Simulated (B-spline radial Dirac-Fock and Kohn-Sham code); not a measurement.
# Atomic SCF run for U

ΔSCF core binding energies without Breit or QED terms, calculated with a B-spline atomic structure program. Keys: rel is the Hamiltonian (dirac, or spin-free x2c and nr, where L3 and M5 stand for the whole 2p and 3d shells), method is hf or an exchange,correlation pair (spin-unpolarised, also for the hole states), nuc the nuclear model, radius_factor scales its radius, rmax is the box in bohr, h the logarithmic mesh step, order the B-spline order, points the quadrature points per cell, c_factor scales the speed of light, and damp, ndamp, maxit and tol steer the iteration. The run stops when the commutator error falls below 10·tol·max(1, Z/10), or the numerical noise floor, and the energy has settled to about 1e-8 Ha; the virial ratio is −V/T.

Input (task.json):

```json
{"items": [{"Z": 92, "q": 0, "cfg": [[1, 0, 2], [2, 0, 2], [2, 1, 6], [3, 0, 2], [3, 1, 6], [3, 2, 10], [4, 0, 2], [4, 1, 6], [4, 2, 10], [4, 3, 14], [5, 0, 2], [5, 1, 6], [5, 2, 10], [5, 3, 3], [6, 0, 2], [6, 1, 6], [6, 2, 1], [7, 0, 2]], "A": 238, "rrms": 5.8571, "do": "settings", "holes": ["K", "L3", "M5"],
  "settings": [{"rel": "dirac", "method": "hf", "nuc": "fermi", "radius_factor": 1.0, "rmax": 45.0, "h": 0.3, "order": 8, "points": 10, "c_factor": 1.0, "maxit": 70, "damp": 0.5, "ndamp": 3, "tol": 1e-08, "cfg": "1s2 2s2 2p6 3s2 3p6 3d10 4s2 4p6 4d10 4f14 5s2 5p6 5d10 5f3 6s2 6p6 6d1 7s2 7p2"}]}]}
```

Command: `python xray2_run.py task.json out`

Ground-state iterations:

```
iter   energy (Ha)        error
   1   -28046.69061779  3.65e+00
   2   -28048.89186418  2.99e-01
   3   -28051.71212859  8.06e-02
   4   -28051.98714969  3.35e-02
   5   -28051.88952135  4.18e-02
   6   -28052.00092099  2.11e-02
   7   -28052.01655846  2.28e-02
   8   -28052.13865047  7.06e-03
   9   -28052.14601270  6.81e-03
  10   -28052.14932367  5.14e-03
  11   -28052.15596391  1.95e-03
  12   -28052.15698729  1.01e-03
  13   -28052.15719384  4.69e-04
  14   -28052.15721006  2.71e-04
  15   -28052.15721308  1.91e-04
  18   -28052.15721635  7.55e-08
```

The ground state converged in 18 iterations, with total energy -28052.15722 Ha, virial ratio 1.81829 and highest orbital energy 0.94 eV. Holes are computed only in closed shells, and unreliable hole states are left out.

Q: One setting is unsound. Which, and why?

A: cfg describes an anion whose outer electrons are not bound. With the default settings (Dirac Hartree-Fock): The ground state converged in 12 iterations, with total energy -28052.19726 Ha, virial ratio 1.81829 and highest orbital energy -4.99 eV. ΔSCF binding energies: K (1s) 116333.8 eV, L3 (2p3/2) 17230.7 eV, M5 (3d5/2) 3565.2 eV.
